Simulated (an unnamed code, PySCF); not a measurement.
silicon monoxide (OSi), singlet, at a GFN2-xTB geometry, with bond 2-1 at 1.4 times its length. Base run: CASSCF(2,3)/cc-pVDZ run with PySCF.

Here is a job for PySCF.
```python
from pyscf import gto, scf, mcscf
import numpy

mol = gto.M(
    atom='''
Si   -0.00000000   -0.00000000   -0.54858235
O     0.00000000    0.00000000    1.56345971
''',
    basis='cc-pvdz',
    verbose=4,
)

mf = scf.RHF(mol)
mf.kernel()
mc = mcscf.CASSCF(mf, 3, 2)
mc.fix_spin_(ss=0.0)
mc.kernel()
occ = numpy.linalg.eigvalsh(mc.fcisolver.make_rdm1(mc.ci, mc.ncas, mc.nelecas))[::-1]
ss = mc.fcisolver.spin_square(mc.ci, mc.ncas, mc.nelecas)[0]
print('natural occupations', occ.round(4), ' <S^2>', round(ss, 4))
```

Programs used: unnamed code, PySCF; a row that names a program was run with it.

Variants of this job, named by their change:

```json
[
 {"change": "base", "ΔE vs base (kcal/mol)": "0.000", "natural occupations": "1.92 0.04 0.04", "<S^2> of the state": "0.00"},
 {"change": "code = unnamed; correction = SC-NEVPT2, all electrons", "ΔE vs base (kcal/mol)": "…", "natural occupations": "-", "<S^2> of the state": "-"},
 {"change": "active space = 10 electrons, 9 orbitals", "ΔE vs base (kcal/mol)": "-112.7", "natural occupations": "1.99 1.99 1.92 1.88 1.88 0.12 0.12 0.08 0.01", "<S^2> of the state": "0.00"},
 {"change": "active space = 6 electrons, 8 orbitals", "ΔE vs base (kcal/mol)": "…", "natural occupations": "…", "<S^2> of the state": "0.00"},
 {"change": "orbitals = fixed (CASCI)", "ΔE vs base (kcal/mol)": "…", "natural occupations": "1.99 0.00 0.00", "<S^2> of the state": "0.00"},
 {"change": "conv_tol = 1e-5", "ΔE vs base (kcal/mol)": "0.000", "natural occupations": "1.92 0.04 0.04", "<S^2> of the state": "0.00"},
 {"change": "active space = 4 electrons, 4 orbitals", "ΔE vs base (kcal/mol)": "-60.81", "natural occupations": "1.91 1.70 0.30 0.09", "<S^2> of the state": "0.00"},
 {"change": "solver = newton", "ΔE vs base (kcal/mol)": "0.000", "natural occupations": "1.92 0.04 0.04", "<S^2> of the state": "0.00"},
 {"change": "orbitals = fixed (CASCI); correction = SC-NEVPT2", "ΔE vs base (kcal/mol)": "-202.9", "natural occupations": "1.99 0.00 0.00", "<S^2> of the state": "0.00"},
 {"change": "fix_spin_ = off", "ΔE vs base (kcal/mol)": "0.000", "natural occupations": "1.92 0.04 0.04", "<S^2> of the state": "0.00"},
 {"change": "code = unnamed", "ΔE vs base (kcal/mol)": "-33.86", "natural occupations": "-", "<S^2> of the state": "-"}
]
```

### Question
What belongs in the gaps?

### Answer

- code = unnamed; correction = SC-NEVPT2, all electrons, ΔE vs base (kcal/mol): -179.0
- active space = 6 electrons, 8 orbitals, ΔE vs base (kcal/mol): -103.0
- active space = 6 electrons, 8 orbitals, natural occupations: 1.91 1.86 1.84 0.16 0.14 0.09 0.01 0.00
- orbitals = fixed (CASCI), ΔE vs base (kcal/mol): 17.04

Active orbitals are taken around the Fermi level unless the row says otherwise; CASSCF can end in different local minima, and two programs can end on different orbitals. State-averaged rows give the lowest state.

The unnamed code warned in this series: other orbitals give a lower active-space energy.
